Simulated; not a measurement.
Results of a calculation; reference values are marked as such.
Species: Pb II. Configuration: [Hg] 6p1.

Code: a radial shooting solver on a logarithmic mesh with Libxc functionals. Model: Dirac Kohn-Sham, LDA (Slater exchange, Perdew-Wang correlation), spin-unpolarised, spherical densities, finite nucleus; open shells fill j = l - 1/2 first; Fermi nuclear charge, rms radius 5.5012 fm.

Energy parts (hartree):
part                       energy
total                 -20911.1724
kinetic                24308.4012
electron-nucleus      -52891.4582
Hartree                 8050.4781
exchange-correlation    -378.5935

Orbitals (lengths in bohr, moments of r in powers of bohr):
orbital  occ.  eigenvalue (hartree)      <r>       <r^4>
1s1/2       2             -3228.643  0.01607   3.548e-07
2s1/2       2             -577.3044  0.06696  0.00005083
2p1/2       2             -554.8491  0.05489  0.00002991
2p3/2       4             -474.4803  0.06381  0.00004824
3s1/2       2             -138.7569   0.1741    0.001836
3p1/2       2             -128.5350   0.1645    0.001588
3p3/2       4             -110.6078   0.1808    0.002257
3d3/2       4             -93.63783   0.1570    0.001478
3d5/2       6             -89.81905   0.1619    0.001641
4s1/2       2             -31.58755   0.3844     0.04027
4p1/2       2             -27.15292   0.3854     0.04240
4p3/2       4             -22.75519   0.4202     0.05945
4d3/2       4             -15.48929   0.4248     0.06855
4d5/2       6             -14.66825   0.4359     0.07578
4f5/2       6              -5.25099   0.4509      0.1160
4f7/2       8              -5.06592   0.4572      0.1227
5s1/2       2              -5.55377   0.8536      0.9617
5p1/2       2              -4.03243   0.9116       1.305
5p3/2       4              -3.20270    1.004       1.942
5d3/2       4              -1.10507    1.276       6.201
5d5/2       6              -1.00922    1.325       7.301
6s1/2       2              -0.70487    2.251       49.94
6p1/2       1              -0.41360    2.760       120.6
6p3/2       0              -0.34477    3.098       189.4

The highest occupied level is 6p1/2 at -11.255 eV. The density falls to 0.001 e/bohr^3 at r = 4.13 bohr. The electron density at the nucleus is 2.725e+06 e/bohr^3.

The calculation behind this took 0.21 s of wall time on one thread (processor not recorded).
